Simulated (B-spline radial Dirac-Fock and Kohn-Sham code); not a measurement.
**Binding energies of Rf³²⁺**

System: Rf³²⁺ in the configuration 1s2 2s2 2p6 3s2 3p6 3d10 4s2 4p6 4d10 4f14 5s2 5p6 5d4 (predicted ground configuration); nuclear rms radius 5.9532 fm (A = 267).

Input file task.json (cfg lists n, l and occupation; rrms is the nuclear radius in fm):

```json
{"items": [{
  "Z": 104,
  "q": 32,
  "cfg": [[1, 0, 2], [2, 0, 2], [2, 1, 6], [3, 0, 2], [3, 1, 6], [3, 2, 10], [4, 0, 2], [4, 1, 6], [4, 2, 10], [4, 3, 14], [5, 0, 2], [5, 1, 6], [5, 2, 4]],
  "A": 267,
  "rrms": 5.9532,
  "do": ["binding"]
}]}
```

Run with: `python xray_run.py task.json out`

The computed values come from a radial finite-basis atomic code: Dirac-Fock (average of configuration) total-energy differences with a finite nucleus, the Breit interaction including its frequency dependence, and self-energy and vacuum-polarisation corrections. The model has no electron correlation. Energies are counted from the vacuum level.

All terms are in eV, carry their sign (relaxation lowers the binding energy) and add up to the binding energy; ⟨r⟩ is the mean radius of the orbital in the initial state.

```csv
subshell,−ε (Koopmans),relaxation,Gaunt,retardation,self-energy,vacuum polarisation,binding energy,⟨r⟩ (bohr)
K (1s),159046.6,-102.16,-826.10,80.67,-574.87,175.09,157799.3,0.011
L1 (2s),32203.3,-54.58,-108.68,9.00,-103.16,31.11,31976.9,0.046
L2 (2p1/2),31210.5,-61.53,-180.18,14.89,-16.55,5.81,30973.0,0.037
L3 (2p3/2),24012.6,-52.35,-105.36,26.97,-9.57,-0.85,23871.4,0.049
M1 (3s),9245.3,-25.80,-23.32,2.10,-24.22,7.45,9181.5,0.121
M2 (3p1/2),8787.6,-27.72,-37.62,2.47,-4.57,1.56,8721.8,0.113
M3 (3p3/2),7059.3,-23.00,-21.57,5.79,-2.71,-0.27,7017.6,0.134
M4 (3d3/2),6358.9,-26.99,-16.68,1.75,1.33,-0.31,6318.0,0.115
M5 (3d5/2),6039.8,-25.54,-11.97,1.90,0.57,-0.28,6004.5,0.121
N1 (4s),3245.3,-7.67,-6.25,0.60,-6.82,2.12,3227.3,0.260
N2 (4p1/2),3028.9,-7.99,-9.92,0.65,-1.17,0.43,3010.9,0.256
N3 (4p3/2),2540.1,-6.00,-5.30,1.56,-0.68,-0.10,2529.6,0.294
N4 (4d3/2),2202.4,-6.57,-3.52,0.34,0.42,-0.10,2192.9,0.287
N5 (4d5/2),2116.6,-6.03,-2.31,0.40,0.22,-0.09,2108.8,0.297
N6 (4f5/2),1675.8,-7.18,-0.76,-0.03,0.41,-0.08,1668.1,0.277
N7 (4f7/2),1651.4,-6.88,-0.19,-0.01,0.32,-0.07,1644.6,0.282
O1 (5s),1435.2,-1.16,-1.99,0.20,-2.11,0.66,1430.8,0.505
O2 (5p1/2),1334.2,-1.19,-2.99,0.19,-0.34,0.13,1330.0,0.512
O3 (5p3/2),1182.8,-0.84,-1.63,0.50,-0.20,-0.03,1180.7,0.572
"O4,5 (5d)",1021.9,-0.74,-0.79,0.13,0.10,-0.03,1020.6,0.608
```

For the deepest level, K (1s), the Breit terms make up -0.472 % of the binding energy, QED -0.253 % and orbital relaxation -0.065 %.

Going to the tabulated ground configuration of the next ion removes an electron from O4,5 (5d), computed at 1020.6 eV. NIST lists 1036 ± 4 eV as the ionisation energy of this species (theoretical), +15.40 eV from the computed value. Where a p, d or f shell is open in either ion the computed value averages over both j values and all terms, while the table refers to the lowest levels; that difference holds spin-orbit splitting (largest in heavy or highly charged ions), term energies where several electrons share open shells, and correlation, and it can reach 10 % or more.
